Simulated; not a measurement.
Values are calculated unless marked as measured or tabulated.
Species: Ce+. Configuration: [Xe] 4f1 5f2 (not the ground configuration).

Level of theory: Dirac Kohn-Sham, SOGGA, spin-unpolarised, spherical densities, point nucleus; open shells fill j = l - 1/2 first (a radial shooting solver on a logarithmic mesh with Libxc functionals).

Energy parts (hartree):
part                       energy
total                  -8860.5262
kinetic                 9506.5619
electron-nucleus      -21558.5132
Hartree                 3397.2174
exchange-correlation    -205.7923

Orbitals (lengths in bohr, moments of r in powers of bohr; <r^-3> diverges for s and p1/2):
| orbital | occ. | eigenvalue (hartree) | <r^2> | <r^-3> | small-component weight |
|---|---|---|---|---|---|
| 1s1/2 | 2 | -1478.486 | 0.0008212 | - | 4.61e-02 |
| 2s1/2 | 2 | -237.0734 | 0.01301 | - | 1.00e-02 |
| 2p1/2 | 2 | -223.8805 | 0.009538 | - | 1.00e-02 |
| 2p3/2 | 4 | -207.4793 | 0.01080 | 7083 | 9.44e-03 |
| 3s1/2 | 2 | -51.44668 | 0.08870 | - | 3.06e-03 |
| 3p1/2 | 2 | -45.85923 | 0.08358 | - | 3.01e-03 |
| 3p3/2 | 4 | -42.63643 | 0.09113 | 1429 | 2.84e-03 |
| 3d3/2 | 4 | -32.86132 | 0.07460 | 234.4 | 2.72e-03 |
| 3d5/2 | 6 | -32.16901 | 0.07674 | 213.2 | 2.67e-03 |
| 4s1/2 | 2 | -10.81521 | 0.4587 | - | 9.46e-04 |
| 4p1/2 | 2 | -8.74037 | 0.4899 | - | 8.80e-04 |
| 4p3/2 | 4 | -8.04678 | 0.5313 | 308.5 | 8.25e-04 |
| 4d3/2 | 4 | -4.63978 | 0.6334 | 41.98 | 6.81e-04 |
| 4d5/2 | 6 | -4.51829 | 0.6500 | 37.81 | 6.66e-04 |
| 5s1/2 | 2 | -1.99589 | 2.536 | - | 2.14e-04 |
| 5p1/2 | 2 | -1.42010 | 3.139 | - | 1.75e-04 |
| 5p3/2 | 4 | -1.31399 | 3.416 | 47.04 | 1.62e-04 |
| 4f5/2 | 1 | -0.71489 | 1.445 | 4.417 | 3.50e-04 |
| 4f7/2 | 0 | -0.70236 | 1.472 | 4.300 | 3.45e-04 |
| 5d3/2 | 0 | -0.54129 | 6.522 | 3.948 | 8.87e-05 |
| 5d5/2 | 0 | -0.53002 | 6.706 | 3.545 | 8.66e-05 |
| 6s1/2 | 0 | -0.45184 | 14.93 | - | 4.34e-05 |
| 6p1/2 | 0 | -0.32518 | 21.45 | - | 2.96e-05 |
| 6p3/2 | 0 | -0.31060 | 23.15 | 6.450 | 2.73e-05 |
| 5f5/2 | 2 | -0.11480 | 50.49 | 0.07193 | 1.09e-05 |
| 5f7/2 | 0 | -0.11461 | 50.67 | 0.07172 | 1.09e-05 |

The highest occupied level is 5f5/2 at -3.124 eV. The configuration is held as typed, so some empty levels lie below it. Summed over all electrons, <r^2> = 139.5 bohr^2, which gives a Langevin (diamagnetic) susceptibility term of -110 x 10^-6 cm^3/mol.

The run behind this took 0.25 s of wall time on one thread (processor not recorded).
